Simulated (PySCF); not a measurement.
Two species compared at the same levels of theory.

First species: C₅H₉O₂P.
SMILES: `C=C[C@@H]1C[P@]1(=O)CO`

Second species: Chloroform, CHCl₃.
Structure used (GFN2-xTB), in Å, numbered top down from 1:
```
atom  x, y, z in Å
Cl1   -0.6063    1.5492   -0.4907
C2    -0.0064    0.0005    0.1189
Cl3   -0.9875   -1.3275   -0.5167
Cl4    1.6891   -0.2202   -0.3364
H5    -0.0803    0.0008    1.2077
```

Levels: wB97X-D/def2-SVPD for dipole moment, HOMO energy, LUMO energy, HOMO–LUMO gap, static isotropic polarisability and electronic spatial extent ⟨r²⟩ about the centre of nuclear charge; TDDFT wB97X-D/def2-SVPD for lowest singlet excitation; TDA wB97X-D/def2-SVPD for lowest triplet excitation (Tamm–Dancoff). Geometries: GFN2-xTB. Each structure is a single optimised conformer of the isolated species, non-relativistic unless stated; the electronic structure was computed with PySCF and density fitting.

Dipoles, sizes and rotational constants follow the conformer. The torsions of the flexible species, by atom-mapped SMILES:
- `[CH2:1]=[CH:2][C@@H:3]1[CH2:4][P@:5]1(=[O:6])[CH2:7][OH:8]`: C1–C2–C3–C4 133°, C4–P5–C7–O8 100°, H–O8–C7–P5 48°

Values for the first species:

- Dipole moment: 3.65 D
- HOMO energy: -8.99 eV
- LUMO energy: 1.31 eV
- HOMO–LUMO gap: 10.30 eV
- Lowest singlet excitation: 6.13 eV
- Lowest triplet excitation (Tamm–Dancoff): 4.43 eV
- Static isotropic polarisability: 88.1 au
- Electronic spatial extent ⟨r²⟩ about the centre of nuclear charge: 1200 bohr²

Problem. Estimate the same properties for the second species, and the change in each.

Solution. 
| property | first | second | second less first |
| --- | --- | --- | --- |
| dipole moment | 3.65 D | 1.14 D | -2.51 D |
| HOMO energy | -8.99 eV | -10.87 eV | -1.88 eV |
| LUMO energy | 1.31 eV | 0.78 eV | -0.53 eV |
| HOMO–LUMO gap | 10.30 eV | 11.65 eV | +1.35 eV |
| lowest singlet excitation | 6.13 eV | 6.61 eV | +0.48 eV |
| lowest triplet excitation (Tamm–Dancoff) | 4.43 eV | 6.03 eV | +1.60 eV |
| static isotropic polarisability | 88.1 au | 55.1 au | -33.0 au |
| electronic spatial extent ⟨r²⟩ about the centre of nuclear charge | 1200 bohr² | 624 bohr² | -576 bohr² |

On the first: S1 lies 4.17 eV below the HOMO–LUMO gap; its leading configuration is HOMO→LUMO, weight 0.88. The principal polarisabilities are 74.0, 91.6 and 98.6 au; their mean is the isotropic value. GFN2-xTB frequencies show an imaginary mode (45i cm⁻¹), so this geometry is no minimum at that level.

On the second: The principal polarisabilities are 44.0, 60.7 and 60.7 au; their mean is the isotropic value. Point group C3v permits a dipole; with 1.14 D the species has a pure rotational spectrum.

Of two timed runs behind this (TDDFT wB97X-D/def2-SVPD; inputs of 5 to 17 atoms), the shorter took 7.7 s of wall time and the longer 59 s, on one thread of Arm Neoverse V2 (where recorded). Some hosts were shared with other jobs.
